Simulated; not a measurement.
All-electron atom: Sb14+ in [Kr] 4d1 (the NIST ground configuration).

Method: Dirac Kohn-Sham, PBE, spin-unpolarised, spherical densities, point nucleus; open shells fill j = l - 1/2 first; computed with a radial shooting solver on a logarithmic mesh with Libxc functionals.

Energy parts (hartree):
total: -6414.73452
kinetic: 6774.34187
electron-nucleus: -15138.18403
Hartree: 2108.33365
exchange-correlation: -159.22600

Orbitals (lengths in bohr, moments of r in powers of bohr):
| orbital | occ. | eigenvalue (hartree) | <1/r> | <r^2> | <r> |
|---|---|---|---|---|---|
| 1s1/2 | 2 | -1124.890 | 54.33 | 0.001094 | 0.02842 |
| 2s1/2 | 2 | -181.2978 | 12.63 | 0.01765 | 0.1222 |
| 2p1/2 | 2 | -170.3922 | 12.61 | 0.01310 | 0.1032 |
| 2p3/2 | 4 | -161.1352 | 11.71 | 0.01439 | 0.1087 |
| 3s1/2 | 2 | -44.74991 | 4.500 | 0.1236 | 0.3287 |
| 3p1/2 | 2 | -40.30538 | 4.411 | 0.1182 | 0.3190 |
| 3p3/2 | 4 | -38.57587 | 4.190 | 0.1263 | 0.3301 |
| 3d3/2 | 4 | -30.77284 | 4.044 | 0.1068 | 0.3003 |
| 3d5/2 | 6 | -30.41047 | 3.987 | 0.1092 | 0.3038 |
| 4s1/2 | 2 | -15.90384 | 1.916 | 0.6104 | 0.7373 |
| 4p1/2 | 2 | -14.29049 | 1.834 | 0.6475 | 0.7571 |
| 4p3/2 | 4 | -13.89221 | 1.769 | 0.6811 | 0.7767 |
| 4d3/2 | 1 | -11.21858 | 1.613 | 0.7660 | 0.8188 |
| 4d5/2 | 0 | -11.14423 | 1.599 | 0.7767 | 0.8246 |

The highest occupied level is 4d3/2 at -305.27 eV. Summed over all electrons, <r^2> = 8.199 bohr^2, which gives a Langevin (diamagnetic) susceptibility term of -6.49 x 10^-6 cm^3/mol. The density falls to 0.001 e/bohr^3 at r = 1.86 bohr. For comparison, the ionisation energy in NIST's Atomic Spectra Database is 317 eV (theoretical). In exact Kohn-Sham theory the highest level is minus the ionisation energy, but local and semilocal functionals leave it too shallow, through self-interaction and a potential that decays too fast; potentials with the right tail come closer.

Beside tabulated values, note that spin-unpolarised runs miss the spin-polarisation part of the exchange energy of open shells.

Cost: the calculation behind this needed 0.15 s of wall time on one thread (processor not recorded).
